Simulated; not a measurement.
Results of a calculation; reference values are marked as such.
Problem. The mean radii <r> (bohr) of the occupied orbitals of an atom or ion are listed with their occupations. Code: a radial shooting solver on a logarithmic mesh with Libxc functionals. Model: scalar-relativistic Kohn-Sham, r2SCAN, spin-polarised, spherical densities, finite nucleus; meta-GGA in the generalised Kohn-Sham scheme; Fermi nuclear charge, rms radius of each element as measured or else 0.836 A^(1/3) + 0.57 fm.

orbital  occ.      <r>
1s down     1  0.01069
1s up       1  0.01069
2s up       1  0.04482
2s down     1  0.04482
2p up       3  0.04411
2p down     3  0.04411
3s up       1   0.1164
3s down     1   0.1164
3p up       3   0.1246
3p down     3   0.1246
3d up       5   0.1146
3d down     5   0.1146
4s up       1   0.2488
4s down     1   0.2488
4p up       3   0.2754
4p down     3   0.2754
4d up       5   0.2845
4d down     5   0.2845
4f up       7   0.2720
4f down     7   0.2720
5s up       1   0.4983
5s down     1   0.4984
5p up       3   0.5704
5p down     3   0.5706
5d up       5   0.6493
5d down     5   0.6492
6s up       1    1.060
6s down     1    1.050
6p up       3    1.329
6p down     3    1.306
5f up       7   0.8314
5f down     7   0.8233
6d up       4    1.879

Name the element and its charge. Open shells, if any, are filled with parallel spins first.

Solution. Z = 107, bohrium, charge +3: Bh3+ in [Rn] 5f14 6d4. The 1s radius gives Z: for a bare nucleus <r> = (2 gamma + 1)/(2Z) with gamma = sqrt(1 - (Z/c)^2), 0.01051 bohr for Z = 107, and screening makes it slightly larger (0.01069 here). The occupations add up to 104, and the charge is Z minus that.

The run behind this took 0.42 s of wall time on one thread (processor not recorded).
